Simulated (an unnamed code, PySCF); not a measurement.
Gas-phase reaction R1 + R2 → P1, each structure at its B3LYP-D3(BJ)/def2-TZVP stationary point, reached from a drawn start (curvature not checked).
R1: H2O (SMILES O), charge 0, multiplicity 1.
P1, Ge2H8O2 (SMILES [OH][GeH3].[OH][GeH3]) (charge 0, multiplicity 1):
```csv
atom,x (Å),y (Å),z (Å)
Ge,-1.7899,-0.7079,1.0255
H,-2.5491,-1.9573,1.5088
H,-1.8697,-0.5300,-0.4903
H,-2.2525,0.5405,1.7934
O,-0.0238,-0.9733,1.3293
H,0.1801,-1.1909,2.2442
Ge,1.5194,0.8350,-1.6459
H,1.6916,2.1671,-2.3886
H,0.4508,-0.0422,-2.3349
H,2.8536,0.0619,-1.5821
O,0.9777,1.2898,-0.0062
H,0.8119,0.5071,0.5467
```
R2: Ge2H6O (SMILES [GeH3][O][GeH3]), charge 0, multiplicity 1.

P less R. No zero-point or thermal terms; no spin–orbit coupling. One arrangement of each flexible species, with no search for the lowest. No counterpoise correction.

Correlated levels freeze the cores. In cc and def2 sets filled d and f shells under p-block atoms count as core. CBS: X⁻³ extrapolation of the correlation energy, Hartree–Fock from the larger set.

Programs: unnamed code (Gaussian orbitals); PySCF for the D3/D4 terms. No computed number here is a measurement.

PBE/def2-TZVPPD gives -0.169 eV for the reaction energy.

### Question
Predict the shift from PBE, with its sign, for: PBE-D3(BJ)/def2-TZVPPD, r2SCAN/def2-TZVPPD, PBE0/def2-TZVPPD, wB97M-V/def2-TZVPPD, B2PLYP/def2-TZVPPD, MP2/CBS(aug-cc-pVTZ, aug-cc-pVQZ), MP2/CBS(aug-cc-pVTZ, aug-cc-pVQZ) + ΔCCSD(T)/aug-cc-pVTZ.

### Answer
PBE-D3(BJ)/def2-TZVPPD -0.040; r2SCAN/def2-TZVPPD 0.000; PBE0/def2-TZVPPD 0.027; wB97M-V/def2-TZVPPD 0.007; B2PLYP/def2-TZVPPD 0.043; MP2/CBS(aug-cc-pVTZ, aug-cc-pVQZ) 0.049; MP2/CBS(aug-cc-pVTZ, aug-cc-pVQZ) + ΔCCSD(T)/aug-cc-pVTZ 0.036 eV. 5 of 7 lie above PBE, and r2SCAN matches it to the digits shown; the widest gap is to MP2/CBS(aug-cc-pVTZ, aug-cc-pVQZ).

The unnamed code is an electronic-structure program.
